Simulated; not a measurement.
The neptunium ion Np26+, 67 electrons, occupied as [Kr] 4d10 4f14 5s2 5p5. Method: scalar-relativistic Kohn-Sham, r2SCAN, spin-polarised, spherical densities, finite nucleus; open shells are filled with parallel spins first (spin-orbit coupling, left out, can overturn this in heavy ions); meta-GGA in the generalised Kohn-Sham scheme; Fermi nuclear charge, rms radius 5.7436 fm; computed with a radial shooting solver on a logarithmic mesh with Libxc functionals.

X-ray form factor f0, the Fourier transform of the density (f0(0) = 67):

sin(theta)/lambda (1/angstrom),f0 (electrons)
0.05,66.852
0.1,66.412
0.15,65.690
0.2,64.706
0.25,63.482
0.3,62.047
0.4,58.673
0.5,54.852
0.6,50.842
0.8,43.041
1,36.262
1.25,29.513
1.5,24.401
2,17.818

Timing: the calculation behind this needed 0.33 s of wall time on one thread (processor not recorded).
